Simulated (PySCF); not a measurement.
## Dipole moment and polarisability of `C#Cc1pcc(C=O)s1`

C₆H₃OPS.
Atom-mapped SMILES: `[CH:1]#[C:2][c:3]1[p:4][cH:5][c:6]([CH:7]=[O:8])[s:9]1` (hydrogens: H10 on C1; H11 on C5; H12 on C7)

Geometry (GFN2-xTB, Å), atoms numbered from 1 in this order:
```xyz
12
C6H3OPS angstrom
C     -0.4828   -3.7547    0.1975
C     -0.2011   -2.5869    0.1159
C      0.1270   -1.2339    0.0206
P      1.7174   -0.6571   -0.3866
C      1.2201    1.0150   -0.2754
C     -0.0818    1.2986    0.0527
C     -0.6396    2.6334    0.1835
O     -0.0219    3.6559    0.0188
S     -1.1108   -0.0649    0.3251
H     -0.7198   -4.7741    0.2669
H      1.9078    1.8272   -0.4562
H     -1.7134    2.6408    0.4553
```

Level: CAM-B3LYP/def2-SVPD (PySCF), static field, nuclei fixed, core orbitals frozen in the response. The polarisability tensor in these axes (au):

```
x   114.02   6.27 -12.48
y     6.27 187.40  -2.62
z   -12.48  -2.62  68.17
```

Problem. Give the principal values, the mean and the anisotropy Δα = √{½[(α1 − α2)² + (α2 − α3)² + (α1 − α3)²]}.

Solution. Principal values 64.98, 116.56 and 188.05 au; mean 123.20 au = 18.26 Å³ = 20.31 × 10⁻⁴⁰ C²·m²/J; Δα = 107.04 au (87 % of the mean).

Problem. What is the dipole moment, and where does it point?

Solution. (-1.15, -2.58, 0.31) D, 2.84 D in size, pointing from the negative to the positive side. Measured along this direction, the outermost atoms are O8 at the negative end and H10 at the positive end.

Problem. Along which axes do the principal values lie, and how far do the nuclei extend along each?

Solution. Largest value along (0.09, 1.00, -0.03), where the nuclei span 8.46 Å; middle along (0.97, -0.09, -0.24), 3.83 Å; least along (0.25, 0.01, 0.97), 0.00 Å. The response follows the extents in order.

Problem. Form Σ f/ω² (atomic units) for the 8 lowest TDDFT singlets, given as eV and f, and set it beside the mean polarisability, which is this sum over all singlets: 3.70, 0.0001; 3.93, 0.3206; 4.44, 0.0163; 4.54, 0.0010; 5.04, 0.0026; 5.23, 0.2501; 5.41, 0.0002; 5.70, 0.0740.

Solution. They add up to 24.60 au, 20.0 % of the 123.20 au; the largest single term is 15.41 au, from the state at 3.93 eV. Terms in order: 0.01, 15.41, 0.61, 0.04, 0.08, 6.77, 0.00, 1.68 au. Higher excitations give the rest. The strengths listed sum to 0.665.

Problem. In a dilute gas of rigid molecules at 250 K, how does the orientational term μ²/3kT compare with the electronic polarisability?

Solution. In Gaussian units μ²/3kT = 78.11 Å³ against 18.26 Å³, a ratio of 4.28; the Debye molar polarisation (4π/3)N_A(α + μ²/3kT) is 243.1 cm³/mol, leaving out the vibrational part.

Problem. Find the Langevin capture rate constant for NH4+ (18.034 u) meeting this molecule (153.964 u), k = 2.342 × 10⁻⁹ cm³/s × √(α in Å³ / reduced mass in u).

Solution. The reduced mass is 16.14 u, so k = 2.49 × 10⁻⁹ cm³/s. The formula leaves out the permanent dipole, which adds to the capture rate.

Problem. Estimate the molar refractivity from the static electronic polarisability.

Solution. Lorentz–Lorenz: R = (4π/3)N_A α = 2.5225 cm³/(mol·Å³) × 18.26 Å³ = 46.1 cm³/mol, in the limit of long wavelengths.

Geometry: GFN2-xTB, one conformer, isolated molecule.

Time and hardware: the TDDFT CAM-B3LYP/def2-SVPD run behind this (12 atoms in its input) took 58 s (wall time) on one thread of Arm Neoverse V2, with a peak memory of 1 GiB. The host was shared, so the time is rough.
